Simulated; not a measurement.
The structure below was handed to an optimiser as a first guess. Ge(Me)4 (intended: SMILES [CH3][Ge]([CH3])([CH3])[CH3]), positions of C1 and Ge2 exchanged.

```xyz
17

C      0.0023     0.0003     0.0011
Ge    -0.2048    -1.0613    -1.6657
C     -0.0768     1.9403    -0.4334
C     -1.4700    -0.4526     1.2600
C      1.7520    -0.4274     0.8408
H     -1.1527    -0.8399    -2.1496
H     -0.1752    -2.1270    -1.4504
H      0.5941    -0.8346    -2.3662
H      0.3539     2.5349     0.3697
H     -1.1067     2.2612    -0.5759
H      0.4758     2.1552    -1.3463
H     -2.4352    -0.2429     0.8069
H     -1.4410    -1.5051     1.5231
H     -1.3918     0.1279     2.1749
H      1.8424    -1.4939     1.0217
H      2.5731    -0.1241     0.1982
H      1.8605     0.0890     1.7911
```
Charge 0, spin multiplicity 1.

Does this structure survive relaxation with PBE0/def2-TZVP, restricted, and what comes out?

After 11 energy evaluations the energy has fallen by 358.4 kcal/mol and it rearranges, SMILES C[C](C)(C)[GeH3]. Against the start: Newly counted as bonds: C1–C3 (1.99 → 1.53 Å), C1–C4 (1.99 → 1.53 Å), C1–C5 (1.99 → 1.53 Å). The end point (C3v): minimum.

Final geometry:
Bonds (Å): C1–Ge2 1.982, C1–C3 1.525, C1–C4 1.525, C1–C5 1.525, Ge2–H6 1.542, Ge2–H7 1.542, Ge2–H8 1.542, C3–H9 1.097, C3–H10 1.094, C3–H11 1.094, C4–H12 1.094, C4–H13 1.094, C4–H14 1.097, C5–H15 1.094, C5–H16 1.094, C5–H17 1.097; angles (°): Ge2–C1–C3 108.9, Ge2–C1–C4 109.0, Ge2–C1–C5 109.0, C3–C1–C4 110.0, C3–C1–C5 110.0, C4–C1–C5 110.0, C1–Ge2–H6 110.3, C1–Ge2–H7 110.3, C1–Ge2–H8 110.3, H6–Ge2–H7 108.6, H6–Ge2–H8 108.6, H7–Ge2–H8 108.6, C1–C3–H9 110.1, C1–C3–H10 111.9, C1–C3–H11 111.9, H9–C3–H10 107.4, H9–C3–H11 107.4, H10–C3–H11 107.9, C1–C4–H12 111.9, C1–C4–H13 111.9, C1–C4–H14 110.1, H12–C4–H13 107.9, H12–C4–H14 107.4, H13–C4–H14 107.4, C1–C5–H15 111.9, C1–C5–H16 111.9, C1–C5–H17 110.1, H15–C5–H16 107.9, H15–C5–H17 107.4, H16–C5–H17 107.4.

Another start of this set ends 24.0 kcal/mol lower at this level (the intended structure, SMILES [CH3][Ge]([CH3])([CH3])[CH3]; Td). The multiplicity was held at 1; other spin states were not compared, and one may lie lower. Bonds are judged by distance (1.2 times the sum of covalent radii, 1.32 for bridging hydrogen, 1.5 where pieces are held stiffly; atoms across a flat four-ring of two O, N, S or halogen bridges, and doubly bridged s-block atoms, are not joined).
